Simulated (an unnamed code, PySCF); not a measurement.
Energy difference R1 + 0.5 R2 → P1, each structure at its B3LYP-D3(BJ)/def2-TZVP stationary point, reached from a drawn start (curvature not checked).
R1, OTi (SMILES [O]=[Ti]) (charge 0, multiplicity 3):
```xyz
2

Ti    -0.00912    -0.01835    -0.80597
O      0.00912     0.01835     0.80597
```
P1: O2Ti (SMILES [O]=[Ti]=[O]), charge 0, multiplicity 1.
R2: O2 (SMILES O=O), charge 0, multiplicity 3.

| level | reaction energy (kcal/mol) | cost |
|---|---|---|
| HF/def2-SVP | -11.66 | - |
| HF/def2-TZVPP | -13.81 | - |
| SVWN5/def2-TZVPP | -97.98 | ×0.7 |
| PBE/def2-TZVPP | -87.07 | ×1 |
| PBE-D3(BJ)/def2-TZVPP | -87.41 | ×1 |
| BLYP-D3(BJ)/def2-TZVPP | -86.85 | ×1 |
| revPBE/def2-TZVPP | -84.17 | ×1 |
| revPBE-D4/def2-TZVPP | -84.57 | ×1 |
| r2SCAN-D3(BJ)/def2-TZVPP | -81.94 | ×1 |
| B3LYP/def2-TZVPP | -76.54 | ×0.5 |
| B3LYP-D4/def2-TZVPP | -76.78 | ×0.5 |
| BHLYP/def2-TZVPP | -59.47 | ×0.6 |
| M06-2X/def2-TZVPP | -68.15 | - |
| CAM-B3LYP/def2-TZVPP | -74.30 | ×0.6 |
| wB97X-V/def2-TZVPP | -77.20 | ×2 |
| wB97M-V/def2-TZVPP | -77.18 | ×2 |
| B2PLYP/def2-TZVPP | -85.77 | ×0.9 |
| MP2/def2-SVP | -93.66 | - |
| CCSD(T)/def2-QZVPP | -80.79 | ×8 |
| CCSD(T)/CBS(def2-TZVPP, def2-QZVPP) | -81.86 | ×10 |

P less R. No zero-point or thermal terms; singlets are restricted closed shells; open shells are unrestricted; no spin–orbit coupling. The spin states of the d-block species are the ones drawn and need not be the lowest.

Cores are frozen in the correlated methods. CBS: X⁻³ extrapolation of the correlation energy, Hartree–Fock from the larger set.

The values were computed with the unnamed code (Gaussian orbitals); PySCF for M06-2X and the D3/D4 terms. Each number belongs to the level named beside it.

Costs are rough ratios of core time to PBE/def2-TZVPP (about 17 s over the structures, on one shared machine); a dash marks a level with no comparable run of its own.

The unnamed code is a quantum-chemistry and plane-wave program.
